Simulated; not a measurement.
## Molecular dynamics of C$_{2}$H$_{6}$FNOSi

Input:

```yaml
crystal:
  periodic: [false, false, false]
  atoms:
    - { symbol: C, position_ang: [-0.853531, -0.581972, -0.552451] }
    - { symbol: C, position_ang: [-0.041659, 0.021186, 0.599204] }
    - { symbol: "N", position_ang: [0.619356, -0.857387, 1.498323] }
    - { symbol: O, position_ang: [0.077807, 1.333857, 0.779468] }
    - { symbol: Si, position_ang: [0.916648, 2.018966, -0.847785] }
    - { symbol: F, position_ang: [-0.347475, 1.558498, -1.91048] }
    - { symbol: H, position_ang: [-1.93021, -0.602348, -0.289767] }
    - { symbol: H, position_ang: [-0.517252, -1.602108, -0.810218] }
    - { symbol: H, position_ang: [-0.721023, 0.198203, -1.399694] }
    - { symbol: H, position_ang: [0.229628, -1.826002, 1.607626] }
    - { symbol: H, position_ang: [0.974446, -0.430876, 2.390768] }
    - { symbol: H, position_ang: [1.670164, 0.714783, -1.030895] }
magnetization:
  spin_polarized: true
basis:
  gaussian: { orbitals: STO-3G }
hamiltonian:
  xc: pbe
md:
  timestep: 0.5
  n_steps: 71
  ensemble: nvt_langevin
  temperature: 300.0
  initial_velocities: maxwell_boltzmann
  seed: 424643
  friction: 0.001
```

Run as:

```bash
$ dft run input.yaml --threads 1 --pin off --max-ram 2048MiB --backend cpu --events-out ev --progress --plain --runs-dir out
```

It starts from a relaxed structure.

Output, in part (one step line in 3, the closing report, with atoms numbered from 0):

```
md step     0: t =     0.00 fs  T =   275.0 K  F+E_penalty+E_count = -16084.24950096 eV  E_kin = 0.426558 eV  (28 SCF iters)
md step     3: t =     1.50 fs  T =   242.5 K  F+E_penalty+E_count = -16084.20059478 eV  E_kin = 0.376172 eV  (26 SCF iters)
md step     6: t =     3.00 fs  T =   196.5 K  F+E_penalty+E_count = -16084.11459476 eV  E_kin = 0.304738 eV  (25 SCF iters)
md step     9: t =     4.50 fs  T =   155.4 K  F+E_penalty+E_count = -16084.05750516 eV  E_kin = 0.241117 eV  (24 SCF iters)
md step    12: t =     6.00 fs  T =   137.0 K  F+E_penalty+E_count = -16084.02727420 eV  E_kin = 0.212544 eV  (25 SCF iters)
md step    15: t =     7.50 fs  T =   138.2 K  F+E_penalty+E_count = -16084.02869740 eV  E_kin = 0.214433 eV  (25 SCF iters)
md step    18: t =     9.00 fs  T =   156.3 K  F+E_penalty+E_count = -16084.05052315 eV  E_kin = 0.242494 eV  (26 SCF iters)
md step    21: t =    10.50 fs  T =   160.3 K  F+E_penalty+E_count = -16084.05813073 eV  E_kin = 0.248591 eV  (29 SCF iters)
md step    24: t =    12.00 fs  T =   155.7 K  F+E_penalty+E_count = -16084.06091808 eV  E_kin = 0.241523 eV  (26 SCF iters)
md step    27: t =    13.50 fs  T =   155.8 K  F+E_penalty+E_count = -16084.06707341 eV  E_kin = 0.241627 eV  (27 SCF iters)
md step    30: t =    15.00 fs  T =   163.8 K  F+E_penalty+E_count = -16084.05969635 eV  E_kin = 0.254020 eV  (27 SCF iters)
md step    33: t =    16.50 fs  T =   164.0 K  F+E_penalty+E_count = -16084.06351474 eV  E_kin = 0.254363 eV  (27 SCF iters)
md step    36: t =    18.00 fs  T =   193.8 K  F+E_penalty+E_count = -16084.09426713 eV  E_kin = 0.300616 eV  (26 SCF iters)
md step    39: t =    19.50 fs  T =   196.5 K  F+E_penalty+E_count = -16084.09288979 eV  E_kin = 0.304761 eV  (27 SCF iters)
md step    42: t =    21.00 fs  T =   181.7 K  F+E_penalty+E_count = -16084.06178655 eV  E_kin = 0.281818 eV  (27 SCF iters)
md step    45: t =    22.50 fs  T =   154.8 K  F+E_penalty+E_count = -16084.02750148 eV  E_kin = 0.240090 eV  (27 SCF iters)
md step    48: t =    24.00 fs  T =   121.6 K  F+E_penalty+E_count = -16083.96882528 eV  E_kin = 0.188679 eV  (27 SCF iters)
md step    51: t =    25.50 fs  T =    79.9 K  F+E_penalty+E_count = -16083.90294599 eV  E_kin = 0.123865 eV  (27 SCF iters)
md step    54: t =    27.00 fs  T =    81.3 K  F+E_penalty+E_count = -16083.89704604 eV  E_kin = 0.126179 eV  (25 SCF iters)
md step    57: t =    28.50 fs  T =   106.6 K  F+E_penalty+E_count = -16083.93961963 eV  E_kin = 0.165317 eV  (27 SCF iters)
md step    60: t =    30.00 fs  T =   135.6 K  F+E_penalty+E_count = -16083.98498571 eV  E_kin = 0.210378 eV  (27 SCF iters)
md step    63: t =    31.50 fs  T =   138.1 K  F+E_penalty+E_count = -16083.99493853 eV  E_kin = 0.214225 eV  (27 SCF iters)
md step    66: t =    33.00 fs  T =   132.0 K  F+E_penalty+E_count = -16083.98289865 eV  E_kin = 0.204716 eV  (27 SCF iters)
md step    69: t =    34.50 fs  T =   144.7 K  F+E_penalty+E_count = -16083.99659252 eV  E_kin = 0.224433 eV  (28 SCF iters)
md step    71: t =    35.50 fs  T =   162.4 K  F+E_penalty+E_count = -16084.02227673 eV  E_kin = 0.251870 eV  (31 SCF iters)
Total energy: -16084.02230091 eV, -591.0769174166 hartree
Atom 0 at    -0.956967    -0.555072    -0.489610 Å, force     0.228609    -0.329862     0.094561 eV/Å
Atom 1 at    -0.068491     0.015320     0.619100 Å, force     0.442389     0.930777    -0.084530 eV/Å
Atom 2 at     0.821454    -0.892825     1.312966 Å, force    -0.868277     0.757782    -1.318954 eV/Å
Atom 3 at    -0.036427     1.347201     0.823089 Å, force     0.631547    -0.783138    -0.346765 eV/Å
Atom 4 at     0.875516     1.998997    -0.821052 Å, force     0.149857    -0.096980     0.086685 eV/Å
Atom 5 at    -0.310758     1.572583    -1.966998 Å, force    -0.099270    -0.328530     0.297077 eV/Å
Atom 6 at    -2.019953    -0.525919    -0.172471 Å, force     0.058395    -0.458885    -0.070539 eV/Å
Atom 7 at    -0.572634    -1.554806    -0.771250 Å, force    -0.615869    -0.128842     0.020389 eV/Å
Atom 8 at    -0.876599     0.158199    -1.372757 Å, force     0.402746     0.516553    -0.088915 eV/Å
Atom 9 at     0.409041    -1.843941     1.415026 Å, force     0.082578    -0.489971     0.372950 eV/Å
Atom 10 at     1.284869    -0.497876     2.152307 Å, force     0.178623     0.090689     0.752928 eV/Å
Atom 11 at     1.768417     0.757643    -1.071542 Å, force    -0.591329     0.320405     0.285113 eV/Å
Dipole moment:    -0.092692    -0.547516     0.430328 e Å
```

All steps were run. The mean temperature of the second half is 54 % below the set value. A run of 0.035 ps of so small a system gives no equilibrium averages. Limits of this set-up: minimal basis.

The same pairs are bonded in the first frame and the last. Pairs count as bonded within 1.25 times the sum of covalent radii (0.12 Å more for H–H).

Last frame:

```xyz
12
Properties=species:S:1:pos:R:3
C -0.957 -0.555 -0.490
C -0.069 0.015 0.619
N 0.822 -0.893 1.313
O -0.036 1.347 0.823
Si 0.875 1.999 -0.821
F -0.311 1.573 -1.967
H -2.020 -0.526 -0.172
H -0.573 -1.555 -0.771
H -0.877 0.158 -1.373
H 0.409 -1.844 1.415
H 1.285 -0.498 2.152
H 1.768 0.758 -1.071
```

Run time: 5.5 min on 1 CPU thread of a shared host.
